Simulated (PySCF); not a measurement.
Bonds: Sn1-O2, Sn1-F11, Sn1-O12, Sn1-F21, Sn1-F22, Sn1-F23, O2-C3, O2-C4, O12-C13, O12-C14. C3 carries H5, H6, H7; C4 carries H8, H9, H10; C13 carries H15, H16, H17; C14 carries H18, H19, H20.

[PySCF 2.14: PBE0/pcSseg-1 (def2-TZVP on Sn) with gauge-including orbitals; coordinates at the PBE0-D3(BJ)/def2-SVP level; isolated molecule; rapidly exchanging positions averaged; scalar relativity only through the core potential; single conformer]

Chemical shifts δ = σref − σ; 13C and 1H vs TMS; H2O for 17O; 19F vs CFCl3, all at this level.

```
                                     atoms  nucleus  count  δ (ppm)
H5/H6/H7/H8/H9/H10/H15/H16/H17/H18/H19/H20       1H     12     3.71
                                   F11/F21      19F      2        ?
                             C3/C4/C13/C14      13C      4        ?
                                    O2/O12      17O      2     36.7
                                   F22/F23      19F      2   -158.6
```

Fill in the missing shifts.

Results:


- C3/C4/C13/C14: 63.6 ppm, carbon bonded to O, 3 H
- F11/F21: -159.8 ppm, fluorine bonded to Sn

Sn is described by an effective core potential, so it has no shielding of its own here; spin–orbit effects on the atoms bonded to it, which can be large, are absent, and the values of these neighbours are rough. Shifts are as computed, not scaled to solution data. Of 1313 compounds with measured shifts, 239 miss one by over three times the rms of a fit or turn the order of signals round; such compounds aren't used in these exercises. The averaged H atoms aren't alike in the static structure (σ from 26 to 28 ppm); the average presumes fast exchange among these sites. Unscaled 19F shifts against computed CFCl3 carry errors that often reach 10 to 50 ppm. Experimental scales use liquid or dissolved standards, which lie at an offset from isolated H2O (liquid H2O: subtract about 36 ppm).

The PBE0/pcSseg-1 Sn:def2-TZVP NMR shielding run behind this (23 atoms in its input) needed 35 s of wall time on 2 threads of AMD EPYC 9R45, with a peak memory of 2.2 GiB. The host was shared with other jobs.
